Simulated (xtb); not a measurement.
Intended: formaldehyde (CH$_{2}$O), singlet, geometry from GFN2-xTB, atoms displaced at random by about 0.06 Å a coordinate, GFN2-xTB (xtb 6.7.1).

Here is a job for xtb.
```
$ xtb mol.xyz --gfn 2 --chrg 0 --uhf 0 --opt --iterations 3 --json

# file mol.xyz
4

O     -0.08483751    -0.07691288     0.63310624
C      0.03398309     0.08364700    -0.54593934
H      0.10013490     0.90922024    -1.13855477
H      0.08387952    -0.87905578    -1.01277095
```

The log (banner, timings and long lists left out):

```
          :  electronic temp.          300.0000000     K    :
          :  accuracy                    1.0000000          :
          :  -> integral cutoff          0.2500000E+02      :
          :  -> integral neglect         0.1000000E-07      :
          :  -> SCF convergence          0.1000000E-05 Eh   :
          :  -> wf. convergence          0.1000000E-03 e    :
          :  Broyden damping             0.4000000          :
          :  net charge                          0          :
          :  unpaired electrons                  0          :
          ...................................................

 iter      E             dE          RMSdq      gap      omega  full diag
   1     -7.2269286 -0.722693E+01  0.729E+00    4.11       0.0  T
   2     -7.2471750 -0.202465E-01  0.353E+00    3.32       1.0  T
   3     -7.2478084 -0.633374E-03  0.242E+00    3.64       1.0  T

   *** convergence criteria cannot be satisfied within 3 iterations ***

         #    Occupation            Energy/Eh            Energy/eV
      -------------------------------------------------------------
         1        2.0000           -0.7410697             -20.1655
         2        2.0000           -0.6378674             -17.3573
         3        2.0000           -0.5879801             -15.9998
         4        2.0000           -0.5562356             -15.1359
         5        2.0000           -0.5445110             -14.8169
         6        2.0000           -0.4201029             -11.4316 (HOMO)
         7                         -0.2862826              -7.7901 (LUMO)
ERROR STOP

Error termination. Backtrace:
         8                          0.1698656               4.6223
         9                          0.2871487               7.8137
        10                          0.6450766              17.5534
      -------------------------------------------------------------
                  HL-Gap            0.1338203 Eh            3.6414 eV
             Fermi-level           -0.3531927 Eh           -9.6109 eV

########################################################################
[ERROR] Program stopped due to fatal error
-3- Single point calculation terminated
-2- xtb_calculator_singlepoint: Electronic structure method terminated
-1- scf: Self consistent charge iterator did not converge
########################################################################

abnormal termination of xtb
```

Problem. Find the mistake and give the fix.

Solution. --iterations 3 is too few SCF cycles. The run doesn't converge: `-1- scf: Self consistent charge iterator did not converge`. Mend: leave the default.
```diff
-$ xtb mol.xyz --gfn 2 --chrg 0 --uhf 0 --opt --iterations 3 --json
+$ xtb mol.xyz --gfn 2 --chrg 0 --uhf 0 --opt --json
```
The mended run converges to -7.17565 Eh.
